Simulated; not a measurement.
Trial structure: MnO2Cl3, start shape: trigonal bipyramidal, trans O/O.

```xyz
6

Mn     0.0000     0.0000     0.0000
O      0.0000     0.0000     1.9046
O      0.0000     0.0000    -1.9046
Cl     2.4879     0.0000     0.0000
Cl    -1.2439     2.1546     0.0000
Cl    -1.2439    -2.1546     0.0000
```
Charge 0, spin multiplicity 1.

Level of theory: PBE0-D3(BJ)/def2-TZVP, restricted.

After 10 energy evaluations the energy has fallen by 117.9 kcal/mol and the intended bonds are there, in a shape that is trigonal bipyramidal, trans O/O. The end point (D3h): saddle of order 2, 210i, 209i cm⁻¹. The lowest imaginary mode moves mainly O2, O3.
Followed downhill from there, the structure relaxes by a further 1.08 kcal/mol and now the bonds are those of the previous point, in a shape that is distorted trigonal bipyramidal, trans O/O (now against before: Cl–Mn 2.11/2.18 against 2.13 Å; sorted bond angles differing by up to 16°). The end point (C2v): first-order saddle, 187i cm⁻¹. The lowest imaginary mode moves mainly O2, O3.
Displaced along the imaginary mode, the structure relaxes by a further 2.87 kcal/mol and now the bonds are those of the previous point, in a shape that is five-coordinate with largest angles of 148° and 133° (now against before: Cl–Mn 2.06/2.18 against 2.11/2.18 Å; sorted bond angles differing by up to 15°). The end point (C2v): minimum.

Final distances Mn1–O2 1.581 Å, Mn1–O3 1.581 Å, Mn1–Cl4 2.180 Å, Mn1–Cl5 2.061 Å, Mn1–Cl6 2.180 Å; angles at Mn1 84, 84, 84, 84, 106, 106, 113, 113, 133, 148°.

Another start of this set ends 31.7 kcal/mol lower at this level (five-coordinate with largest angles of 132° and 132°, with a short O···O contact of 1.33 Å; Cs). Bonds are judged by distance (1.2 times the sum of covalent radii, 1.32 for bridging hydrogen, 1.5 where pieces are held stiffly; atoms across a flat four-ring of two O, N, S or halogen bridges, and doubly bridged s-block atoms, are not joined).
